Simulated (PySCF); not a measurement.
**A parent and its derivatives**

Theory: TDDFT B3LYP/def2-SVPD, vertical, gas phase, core orbitals frozen in the response in PySCF 2.14.0, density-fitted response routines. Geometries: PBE0-D3(BJ)/def2-SVP; one conformer of each isolated species. Triplets are in the Tamm–Dancoff approximation. 'Strongest' means the level of largest summed f among the lowest 10 singlets; it needn't be the same kind of state in each. Relativistic effects are left out although some hold elements past zinc.

Parent: `C[S][GeH3]`, with lowest singlet excitation energy 5.06 eV, LUMO energy -0.43 eV, mean static polarisability 68.5 au, oscillator strength of the strongest level 0.13, HOMO–LUMO gap 6.15 eV. Its spectrum: 5.06 eV (f 0.009); 5.67 eV (f 0.003); 5.79 eV (f 0.004); 6.59 eV (f 0.000); 6.72 eV (f 0.002).

Shifts from the parent:

```csv
change,SMILES,Δ S1 (eV),Δ LUMO (eV),Δ α (au),Δ f (strongest),Δ gap (eV)
H on Ge replaced by 2-furyl,C[S][GeH2][c]1ccco1,+0.04,-0.20,+45.0,+0.04,-0.18
H on Ge replaced by OSiH3,C[S][GeH2][O][SiH3],+0.36,-0.05,+26.3,-0.08,+0.32
H on Ge replaced by CHF2,C[S][GeH2][CH](F)F,+0.02,-0.18,+12.8,-0.04,+0.06
H on Ge replaced by C2F5,C[S][GeH2][C](F)(F)C(F)(F)F,+0.14,-0.27,+24.9,-0.02,+0.18
H on Ge replaced by propynyl,CC#[C][GeH2][S]C,-0.13,-0.11,+34.9,-0.09,-0.19
H on Ge replaced by Ph,C[S][GeH2][c]1ccccc1,-0.30,-0.56,+66.0,-0.02,-0.62
```

(1) Predict the same shifts for this change: H on Ge replaced by OCH3 (`C[O][GeH2][S]C`).

Results:

(1) Δ lowest singlet excitation energy +0.34 eV, Δ LUMO energy +0.18 eV, Δ mean static polarisability +14.3 au, Δ oscillator strength of the strongest level -0.07, Δ HOMO–LUMO gap +0.40 eV. Spectrum: 5.40 eV (f 0.006); 5.89 eV (f 0.019); 6.13 eV (f 0.013); 6.23 eV (f 0.001); 6.42 eV (f 0.024). S1 falls most with H on Ge replaced by Ph (-0.30 eV), and it rises most with H on Ge replaced by OSiH3 (+0.36 eV). S1 is simply the lowest singlet of each species and needn't be the same kind of state throughout. Over these 7 changes the shifts of S1 and of the HOMO–LUMO gap correlate with r = 0.95.

Lowest levels of each derivative:
- `C[S][GeH2][c]1ccco1`: 5.10 eV (f 0.010); 5.51 eV (f 0.156); 5.56 eV (f 0.004)
- `C[S][GeH2][O][SiH3]`: 5.42 eV (f 0.009); 5.85 eV (f 0.021); 6.05 eV (f 0.025)
- `C[O][GeH2][S]C`: 5.40 eV (f 0.006); 5.89 eV (f 0.019); 6.13 eV (f 0.013)
- `C[S][GeH2][CH](F)F`: 5.08 eV (f 0.006); 5.73 eV (f 0.010); 6.00 eV (f 0.001)
- `C[S][GeH2][C](F)(F)C(F)(F)F`: 5.20 eV (f 0.012); 5.76 eV (f 0.003); 6.09 eV (f 0.003)
- `CC#[C][GeH2][S]C`: 4.93 eV (f 0.012); 5.65 eV (f 0.004); 5.67 eV (f 0.004)
- `C[S][GeH2][c]1ccccc1`: 4.76 eV (f 0.006); 5.09 eV (f 0.000); 5.26 eV (f 0.002)

Cost: 8 timed runs behind this (TDDFT B3LYP/def2-SVPD; inputs of 9 to 19 atoms) needed 30 s to 7.6 min of wall time each (median 2.8 min), on one thread of various Arm Neoverse processors. The hosts were shared, so the times are rough.
